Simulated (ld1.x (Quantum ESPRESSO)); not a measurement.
# Rn (Z = 86), ultrasoft: configuration errors across variants

| Item | Value |
| --- | --- |
| Element | Rn |
| Generator | ld1.x (Quantum ESPRESSO) 7.5 |
| Type | ultrasoft |
| Functional | LDA (PZ) |
| Relativity | scalar-relativistic |
| Frozen core | [Xe] 4f14 |
| Valence charge | 18 |
| Reference configuration | 5d10 6s2 6p6 |
| Partial waves | 6s (bound): rcut 1.40, rcutus 1.80 bohr; 6s channel at 0.25 Ry: rcut 1.40, rcutus 1.80 bohr; 6p (bound): rcut 1.95, rcutus 2.25 bohr; 6p channel at -0.1 Ry: rcut 1.95, rcutus 2.25 bohr; 5d (bound): rcut 0.85, rcutus 1.15 bohr; 5d channel at 1.8 Ry: rcut 0.85, rcutus 1.15 bohr |
| Local potential | all-electron potential smoothed inside 1.85 bohr (lloc = -1) |
| Core correction | none |
| Augmentation charge | PSQ, radius 0.65 bohr |

All-electron excitation energies from the reference (eV): (1) 5d10 6s2 6p5 11.946; (2) 5d10 6s2 6p4 32.562; (3) 5d10 6s2 6p3 62.556.

5 further variants failed, have other tests or too few solved ones, and are left out.

Errors AE − PS in meV (a dash: test not solved or not reliable):

```tsv
change	(1)	(2)	(3)	bound ghosts
base	-5.7	-15	-26	none
waves 5d (bound): rcut 0.85, rcutus 1.10 bohr; 5d channel at 1.8 Ry: rcut 0.85, rcutus 1.10 bohr	-5.7	-15	-26	none
waves 5d (bound): rcut 0.85, rcutus 1.24 bohr; 5d channel at 1.8 Ry: rcut 0.85, rcutus 1.24 bohr	-5.7	-15	-26	none
waves 5d (bound): rcut 0.85, rcutus 1.52 bohr; 5d channel at 1.8 Ry: rcut 0.85, rcutus 1.52 bohr	-5.7	-15	-26	none
```

**Question.** Give the same row for: waves 5d (bound): rcut 0.85, rcutus 0.96 bohr; 5d channel at 1.8 Ry: rcut 0.85, rcutus 0.96 bohr.

**Answer.** -5.6, -14, -25; bound ghosts: none.

Timing: 5 timed runs behind this needed 1.2 to 1.6 s of wall time each (median 1.2 s), on one thread (processor not recorded).
